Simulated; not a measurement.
The numbers below are computed, except where a source is named.
Es IV, 96 electrons, occupied as [Rn] 5f10. Level of theory: non-relativistic Kohn-Sham, LDA (Slater exchange, Perdew-Wang correlation), spin-unpolarised, spherical densities, point nucleus; relativity is left out, which matters for an element this heavy (a radial shooting solver on a logarithmic mesh with Libxc functionals).

Radial electron density D(r) = 4 pi r^2 rho(r):

r (bohr),D(r) (e/bohr)
0.002451,32.60
0.002876,41.28
0.003349,50.98
0.00393,62.63
0.004611,75.45
0.005369,88.21
0.0063,101.4
0.007393,113.2
0.008676,122.3
0.0101,127.6
0.01185,128.9
0.01391,126.6
0.01619,122.7
0.019,120.2
0.0223,122.8
0.02596,132.4
0.03046,149.4
0.03575,168.8
0.04195,183.3
0.04884,186.4
0.05731,178.3
0.06726,166.1
0.0783,161.7
0.09189,169.7
0.1078,182.2
0.1255,182.6
0.1473,163.3
0.1729,137.1
0.2029,126.5
0.2362,134.7
0.2771,140.8
0.3252,122.4
0.3786,87.46
0.4443,57.31
0.5214,48.25
0.607,50.28
0.7123,48.01
0.8359,37.69
0.981,26.00
1.142,18.39
1.34,13.67
1.573,10.02
1.831,6.639
2.149,3.562
2.521,1.513
2.935,0.5232
3.445,0.1271
4.042,0.02182
4.744,0.002512
5.522,0.0002106

D(r) has 5 maxima, at r = 0.0115, 0.0473, 0.117, 0.271, 0.632 bohr, and minima at 0.0193, 0.0771, 0.201, 0.526 bohr, inside which lie 1.90, 11.44, 31.24, 62.27 electrons.

Cost: the calculation behind this took 0.14 s of wall time on one thread (processor not recorded).
